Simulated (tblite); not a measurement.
Compound: C5H9BO2S.
Atom-mapped SMILES: `[CH2:1]=[CH:2][C@@H:3]1[O:4][BH:5][S:6][C@H:7]1[O:8][CH3:9]` (hydrogens: H10, H11 on C1; H12 on C2; H13 on C3; H14 on B5; H15 on C7; H16, H17, H18 on C9)

Computed with GFN2-xTB (tblite), gas phase: L-BFGS steps from a force-field or distance-geometry start until the largest atomic force falls under 0.01 eV/Å.

Step 33: E = -760.3887 eV
```
atom  x, y, z in Å  |  force x, y, z in eV/Å
C1      1.3790   -2.0944   -0.0160    0.002   0.002   0.011
C2      1.6543   -0.8444    0.2993    0.019   0.028  -0.015
C3      1.0154    0.3266   -0.3831   -0.034   0.016   0.001
O4      1.7445    1.5148   -0.1835    0.067  -0.048  -0.042
B5      1.0465    2.6191    0.0655   -0.128  -0.028   0.010
S6     -0.7181    2.3272    0.2595   -0.001  -0.048   0.034
C7     -0.4253    0.4820    0.1527   -0.063   0.087   0.013
O8     -1.2845   -0.1853   -0.6921   -0.071   0.004   0.068
C9     -2.5541   -0.4959   -0.1472    0.001   0.030   0.021
H10     0.7104   -2.3243   -0.8259   -0.040  -0.060  -0.057
H11     1.7938   -2.9208    0.5306    0.050  -0.050  -0.010
H12     2.3110   -0.5898    1.1156    0.062   0.033   0.057
H13     0.9233    0.1627   -1.4667    0.043  -0.067   0.012
H14     1.5611    3.6568    0.1565   -0.021  -0.011   0.005
H15    -0.5069    0.1174    1.1884   -0.040  -0.005  -0.022
H16    -3.0295    0.3951    0.2751    0.031   0.003  -0.062
H17    -2.4778   -1.2643    0.6351    0.078   0.090  -0.079
H18    -3.1517   -0.8762   -0.9754    0.044   0.025   0.055
```

Step 34: E = -760.3913 eV
```
atom  x, y, z in Å  |  force x, y, z in eV/Å
C1      1.3817   -2.0977   -0.0141    0.011   0.007  -0.009
C2      1.6540   -0.8457    0.2958    0.011   0.041   0.023
C3      1.0128    0.3254   -0.3855   -0.009   0.013   0.000
O4      1.7438    1.5131   -0.1871    0.033  -0.026  -0.016
B5      1.0458    2.6167    0.0669   -0.125  -0.033   0.022
S6     -0.7188    2.3274    0.2642    0.004  -0.063   0.025
C7     -0.4295    0.4827    0.1493   -0.009   0.057   0.000
O8     -1.2885   -0.1817   -0.6985   -0.037   0.021   0.043
C9     -2.5544   -0.4915   -0.1491   -0.010   0.029   0.030
H10     0.7150   -2.3318   -0.8249   -0.027  -0.075  -0.028
H11     1.8051   -2.9175    0.5376    0.019  -0.045  -0.042
H12     2.3110   -0.5925    1.1129    0.055   0.054   0.046
H13     0.9268    0.1626   -1.4695    0.011  -0.078   0.008
H14     1.5568    3.6551    0.1658   -0.004  -0.009  -0.006
H15    -0.5136    0.1131    1.1836   -0.029   0.003  -0.036
H16    -3.0260    0.4002    0.2715   -0.011   0.049  -0.046
H17    -2.4717   -1.2523    0.6367    0.074   0.030  -0.023
H18    -3.1589   -0.8792   -0.9672    0.045   0.027   0.010
```

**Question.** Estimate the geometry and energy of step 35. (The exact step hangs on the optimiser's Hessian estimate; all steps are aligned on step 34, rigid shifts and turns removed.)

**Answer.** E = -760.3930 eV, largest force 0.094 eV/Å
```
atom  x, y, z in Å  |  force x, y, z in eV/Å
C1      1.3832   -2.0994   -0.0134    0.014   0.006  -0.022
C2      1.6541   -0.8463    0.2947    0.005   0.028   0.051
C3      1.0112    0.3250   -0.3858    0.013  -0.004   0.002
O4      1.7440    1.5118   -0.1880   -0.020   0.007  -0.002
B5      1.0432    2.6145    0.0676   -0.074  -0.032   0.023
S6     -0.7196    2.3263    0.2685   -0.011  -0.049   0.017
C7     -0.4325    0.4843    0.1476    0.031   0.009  -0.008
O8     -1.2913   -0.1784   -0.7020    0.003   0.036   0.003
C9     -2.5543   -0.4881   -0.1500   -0.012   0.032   0.028
H10     0.7166   -2.3371   -0.8248   -0.002  -0.068   0.010
H11     1.8123   -2.9164    0.5400   -0.004  -0.030  -0.065
H12     2.3126   -0.5947    1.1124    0.033   0.061   0.019
H13     0.9296    0.1616   -1.4699   -0.010  -0.079   0.008
H14     1.5528    3.6534    0.1681    0.001  -0.007  -0.009
H15    -0.5191    0.1104    1.1802   -0.019   0.004  -0.031
H16    -3.0236    0.4042    0.2686   -0.044   0.079  -0.026
H17    -2.4654   -1.2444    0.6368    0.061  -0.013   0.027
H18    -3.1623   -0.8804   -0.9621    0.036   0.021  -0.024
```

The energy changes by -0.0017 eV. The first-order estimate −F·Δx gives -0.0024 eV and the mean of the old and new forces, exact on a quadratic surface, -0.0017 eV. The step makes an angle of 67° with the force vector and moves no atom by more than 0.010 Å.

The cost below is that of the whole relaxation. Time: 1.6 s. Hardware: one thread, Arm Neoverse N1 (aarch64) (shared host).
